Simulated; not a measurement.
Consider the redistribution: `[CH3][Zn][CH2]F` + `[OH][GeH]([F])[SH]` → `[CH3][Zn][F]` + `[OH][GeH]([SH])[CH2]F`.

Isolated molecules relaxed with PBE0-D4/def2-TZVP; ΔE leaves out vibrations. CCSD(T)/CBS is the MP2 limit (def2-TZVPP, def2-QZVPP) plus CCSD(T) − MP2 in def2-TZVPP, frozen cores. Functionals use def2-TZVPP. For Ge outer-core shells are correlated without core-valence functions, which leaves a few kJ/mol of doubt a bond. Scalar relativity is left out up to krypton. One conformer a species, not always the lowest.

```csv
level,ΔE (eV)
r2SCAN-D4,-0.26
MP2/def2-TZVPP,-0.28
```

**Question.** What does CCSD(T)/CBS give? (Estimate.)

**Answer.** The program gave: -0.34 eV. The listed levels differ from it by 0.08, 0.06 eV.

Largest T1 diagnostic among the species: 0.016.

The D4 term adds −0.04 eV with B3LYP and −0.02 eV with PBE0; it sums over pairs of atoms, weighted by their polarisabilities, and B3LYP, whose exchange is more repulsive, gets the larger term.

B3LYP here is the variant with VWN-RPA as its local correlation; programs differ in this.

CCSD(T)/CBS has its own doubt, a few kJ/mol and more with outer-core shells, so smaller differences from it don't rank the levels.

Wall-clock times of runs on species here (6 to 10 atoms): PBE0-D4/def2-TZVPP single point (4 runs), 0.75 to 4.6 s each; CCSD(T)/def2-TZVPP single point (2 runs), 2.6 to 4.3 min each. They ran on 2 to 4 threads of Arm Neoverse V1 or Intel Xeon 6975P-C. The hosts were shared, so the times are rough. The program was a development build.
